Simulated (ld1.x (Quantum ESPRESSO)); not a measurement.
Building the TM potential for Eu (Z = 63) (PBE, scalar-relativistic).

ld1.x (Quantum ESPRESSO) 7.5 was run on this input:

```
&input
   title='Eu', zed=63., rel=1, dft='PBE', iswitch=3,
   config='[Xe] 4f7 5d0 6s2 6p0',
   nld=4, rlderiv=3.80, eminld=-2.0, emaxld=5.0, deld=0.02
 /
 &inputp
   pseudotype=2, tm=.true., lloc=-1, rcloc=2.40,
   nlcc=.true., new_core_ps=.true.,
   file_pseudopw='Eu.UPF', file_wfcaegen='ae.wfc', file_wfcncgen='nc.wfc', file_beta='beta', file_chi='chi'
 /
4
6S  1  0   2.00   0.00  3.50  3.50  0.0
6P  2  1   0.00   0.00  3.25  3.25  0.0
5D  3  2   0.00   0.00  2.55  2.55  0.0
4F  4  3   7.00   0.00  1.40  1.40  0.0
 &test
   configts(1)='4f7 5d0 6s2 6p0'
 /
```

Command:

```bash
ld1.x < Eu.in > Eu.out
```

Output (shortened: banner, matrices, multipoles, cross overlaps and the repeated all-electron block are left out):

```
Program LD1 v.7.5
     --------------------------- All-electron run ----------------------------

     Eu
     scalar relativistic calculation

     atomic number is 63.00
     dft =PBE   lsd =0 sic =0 latt =0  beta=0.20 tr2=1.0E-14
     Exchange-correlation= PBE
                           (   1   4   3   4   0   0   0)
     mesh =1261 r(mesh) = 100.16965 a.u. xmin = -7.00 dx = 0.01250
     1 Ry =  13.60569312 eV, c = 137.03599908

     n l     nl                  e(Ry)          e(Ha)          e(eV)
     1 0     1S 1( 2.00)     -3555.2366     -1777.6183    -48371.4578
     2 0     2S 1( 2.00)      -583.8115      -291.9057     -7943.1601
     2 1     2P 1( 6.00)      -520.1192      -260.0596     -7076.5819
     3 0     3S 1( 2.00)      -128.4701       -64.2351     -1747.9252
     3 1     3P 1( 6.00)      -108.6520       -54.3260     -1478.2859
     4 0     4S 1( 2.00)       -25.5039       -12.7520      -346.9986
     4 1     4P 1( 6.00)       -18.9862        -9.4931      -258.3200
     3 2     3D 1(10.00)       -82.1721       -41.0860     -1118.0082
     5 0     5S 1( 2.00)        -3.2828        -1.6414       -44.6643
     5 1     5P 1( 6.00)        -1.7473        -0.8736       -23.7732
     4 2     4D 1(10.00)        -9.9095        -4.9548      -134.8257
     4 3     4F 1( 7.00)        -0.1997        -0.0998        -2.7164
     5 2     5D 1( 0.00)        -0.1144        -0.0572        -1.5568
     6 0     6S 1( 2.00)        -0.2663        -0.1331        -3.6226
     6 1     6P 1( 0.00)        -0.0879        -0.0440        -1.1962

     final scf error:  9.8E-15 reached in  29 iterations

     Etot =  -21688.134426 Ry,  -10844.067213 Ha, -295082.101417 eV

     Ekin =   23237.148938 Ry,   11618.574469 Ha,  316157.517498 eV
     Encl =  -52865.583343 Ry,  -26432.791671 Ha, -719272.903730 eV
     Eh   =    8424.299129 Ry,    4212.149564 Ha,  114618.428722 eV
     Exc  =    -483.999150 Ry,    -241.999575 Ha,   -6585.143907 eV

     normalization and overlap integrals

     s(1S/1S) =  1.000000  <r> =   0.0223  <r2> =    0.0007  r(max) =   0.0142
     s(2S/2S) =  1.000000  <r> =   0.0951  <r2> =    0.0107  r(max) =   0.0806
     s(2P/2P) =  1.000000  <r> =   0.0839  <r2> =    0.0086  r(max) =   0.0652
     s(3S/3S) =  1.000000  <r> =   0.2495  <r2> =    0.0711  r(max) =   0.2275
     s(3P/3P) =  1.000000  <r> =   0.2480  <r2> =    0.0713  r(max) =   0.2247
     s(4S/4S) =  1.000000  <r> =   0.5660  <r2> =    0.3615  r(max) =   0.5256
     s(4P/4P) =  1.000000  <r> =   0.5994  <r2> =    0.4086  r(max) =   0.5526
     s(3D/3D) =  1.000000  <r> =   0.2259  <r2> =    0.0600  r(max) =   0.1839
     s(5S/5S) =  1.000000  <r> =   1.3808  <r2> =    2.1470  r(max) =   1.2298
     s(5P/5P) =  1.000000  <r> =   1.6302  <r2> =    3.0277  r(max) =   1.4111
     s(4D/4D) =  1.000000  <r> =   0.6541  <r2> =    0.4967  r(max) =   0.5737
     s(4F/4F) =  1.000000  <r> =   0.9778  <r2> =    1.3493  r(max) =   0.5956
     s(5D/5D) =  1.000000  <r> =   3.3753  <r2> =   14.4915  r(max) =   2.1584
     s(6S/6S) =  1.000000  <r> =   4.2666  <r2> =   20.7166  r(max) =   3.6034
     s(6P/6P) =  1.000000  <r> =   6.0331  <r2> =   41.9713  r(max) =   4.9252

     ------------------------ End of All-electron run ------------------------

     --------------------- Generating NC pseudopotential ---------------------

      Generating local potential from pseudized AE potential:
      Matching radius rcloc =   2.4000

      Local pseudo, rcloc= 2.415 Estimated cut-off energy=     4.29 Ry

      Computing core charge for nlcc:

       r > 2.51 : true rho core
      Core charge pseudized with two Bessel functions
      Integrated core pseudo-charge :   8.53

      Wfc   6S  rcut= 3.514  Using Troullier-Martins method

      Wfc   6P  rcut= 3.260  Using Troullier-Martins method

      Wfc   5D  rcut= 2.539  Using Troullier-Martins method

      Wfc   4F  rcut= 1.394  Using Troullier-Martins method

     ------------------- End of pseudopotential generation -------------------

     Computing logarithmic derivative in   3.81193
     Computing logarithmic derivative in   3.81193
     Computing the partial wave expansion
     R is outside the sphere for l=    0 j= 0.00
     R is outside the sphere for l=    1 j= 0.00
     R is outside the sphere for l=    2 j= 0.00
     R is outside the sphere for l=    3 j= 0.00

     ---------------------- Testing the pseudopotential ----------------------

     Eu
     scalar relativistic calculation

     atomic number is 63.00   valence charge is  9.00
     dft =PBE   lsd =0 sic =0 latt =0  beta=0.20 tr2=1.0E-14
     mesh =1261 r(mesh) = 100.16965 xmin = -7.00 dx = 0.01250

     n l     nl             e AE (Ry)        e PS (Ry)    De AE-PS (Ry)
     4 3     4F   1( 7.00)       -0.19965       -0.19965       -0.00001
     3 2     5D   1( 0.00)       -0.11443       -0.11442       -0.00000
     1 0     6S   1( 2.00)       -0.26626       -0.26626        0.00000
     2 1     6P   1( 0.00)       -0.08792       -0.08792       -0.00000

     eps = 4.4E-16  iter =  6

     Etot =  -21688.134426 Ry,  -10844.067213 Ha, -295082.101417 eV
     Etotps =   -61.988496 Ry,     -30.994248 Ha,    -843.396452 eV

     Ekin =     174.536098 Ry,      87.268049 Ha,    2374.684593 eV
     Encl =    -134.387475 Ry,     -67.193738 Ha,   -1828.434745 eV
     Ehrt =      53.616565 Ry,      26.808283 Ha,     729.490532 eV
     Ecxc =     -22.376443 Ry,     -11.188221 Ha,    -304.447013 eV
     (Ecc =      -8.399776 Ry,      -4.199888 Ha,    -114.284770 eV)
     Epseu=    -133.377242 Ry,     -66.688621 Ha,   -1814.689819 eV

     ---------------------- End of pseudopotential test ----------------------
```

Note: ghost states, extra bound levels that the all-electron valence spectrum of the same l lacks: s at -31.1 eV, p at -2.76 eV. A true bound ghost makes a file unfit for plane-wave use.

Generation and configuration tests took about 4.6 s on one core of a shared server CPU.
